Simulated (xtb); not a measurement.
xtb input (GFN2-xTB):

```bash
xtb mol.xyz --gfn 2 --sp --chrg -1 --uhf 0
```
mol.xyz:
```
4

Ga    -0.00080611    -0.28750897     0.00089471
O     -0.00546492    -1.94912209     0.00606552
O      0.68809235     1.52959427    -0.03631499
O     -0.67950373     1.53362507     0.02678248
```

End of the output:

```
         :::::::::::::::::::::::::::::::::::::::::::::::::::::
         ::                     SUMMARY                     ::
         :::::::::::::::::::::::::::::::::::::::::::::::::::::
         :: total energy             -13.560763401415 Eh    ::
         :: gradient norm              0.166623047617 Eh/a0 ::
         :: HOMO-LUMO gap              0.856838866439 eV    ::
         ::.................................................::
         :: SCC energy               -13.573795492717 Eh    ::
         :: -> isotropic ES            0.193059416297 Eh    ::
         :: -> anisotropic ES         -0.000312624953 Eh    ::
         :: -> anisotropic XC         -0.016971652187 Eh    ::
         :: -> dispersion             -0.001838105037 Eh    ::
         :: repulsion energy           0.013032091302 Eh    ::
         :: add. restraining           0.000000000000 Eh    ::
         :: total charge              -1.000000000000 e     ::
         :::::::::::::::::::::::::::::::::::::::::::::::::::::

           -------------------------------------------------
          |                Property Printout                |
           -------------------------------------------------

    * Orbital Energies and Occupations

         #    Occupation            Energy/Eh            Energy/eV
      -------------------------------------------------------------
         1        2.0000           -0.4894915             -13.3197
         2        2.0000           -0.4702334             -12.7957
         3        2.0000           -0.4494621             -12.2305
         4        2.0000           -0.3872426             -10.5374
         5        2.0000           -0.3375069              -9.1840
         6        2.0000           -0.3209773              -8.7342
         7        2.0000           -0.2966405              -8.0720
         8        2.0000           -0.2791276              -7.5954
         9        2.0000           -0.2789339              -7.5902
        10        2.0000           -0.1958627              -5.3297
        11        2.0000           -0.1829302              -4.9778 (HOMO)
        12        0.0000           -0.1514420              -4.1209 (LUMO)
        13                          0.0653079               1.7771
Note: The following floating-point exceptions are signalling: IEEE_DENORMAL
normal termination of xtb
        14                          0.1129133               3.0725
        15                          0.1300539               3.5389
        16                          0.1410342               3.8377
        17                          0.1579836               4.2990
        18                          0.3458929               9.4122
        19                          0.5035238              13.7016
        20                          0.7193157              19.5736
        21                          0.9619455              26.1759
      -------------------------------------------------------------
                  HL-Gap            0.0314882 Eh            0.8568 eV
             Fermi-level           -0.1671861 Eh           -4.5494 eV

     #   Z          covCN         q      C6AA      α(0)
     1  31 Ga       2.221     0.115   215.831    32.946
     2   8 O        0.759    -0.407    21.856     6.266
     3   8 O        1.688    -0.354    19.970     6.033
     4   8 O        1.688    -0.354    19.970     6.033

 Mol. C6AA /au·bohr⁶  :        761.470191
 Mol. C8AA /au·bohr⁸  :      45165.861911
 Mol. α(0) /au        :         51.278373

Wiberg/Mayer (AO) data.
largest (>0.10) Wiberg bond orders for each atom

 ---------------------------------------------------------------------------
     #   Z sym  total        # sym  WBO       # sym  WBO       # sym  WBO
 ---------------------------------------------------------------------------
     1  31 Ga   3.648 --     2 O    1.814     4 O    0.917     3 O    0.917
     2   8 O    2.095 --     1 Ga   1.814     4 O    0.140     3 O    0.140
     3   8 O    2.046 --     4 O    0.989     1 Ga   0.917     2 O    0.140
     4   8 O    2.046 --     3 O    0.989     1 Ga   0.917     2 O    0.140
 ---------------------------------------------------------------------------

Topologies differ in total number of bonds
Writing topology from bond orders to xtbtopo.mol

molecular dipole:
                 x           y           z       tot (Debye)
 q only:       -0.002      -0.615       0.002
   full:       -0.001      -0.522       0.002       1.328
molecular quadrupole (traceless):
                xx          xy          yy          xz          yz          zz
 q only:        4.526      -0.043     -10.823       0.082       0.053       6.296
  q+dip:        3.428      -0.041     -11.242       0.203       0.059       7.813
   full:        6.032      -0.062     -16.316       0.197       0.082      10.284

           -------------------------------------------------
          | TOTAL ENERGY              -13.560763401415 Eh   |
          | GRADIENT NORM               0.166623047617 Eh/α |
          | HOMO-LUMO GAP               0.856838866439 eV   |
           -------------------------------------------------

------------------------------------------------------------------------
------------------------------------------------------------------------
 total:
 SCF:
```

This state (charge -1, singlet) is run at the relaxed geometry of the species with charge 0 and multiplicity 2.
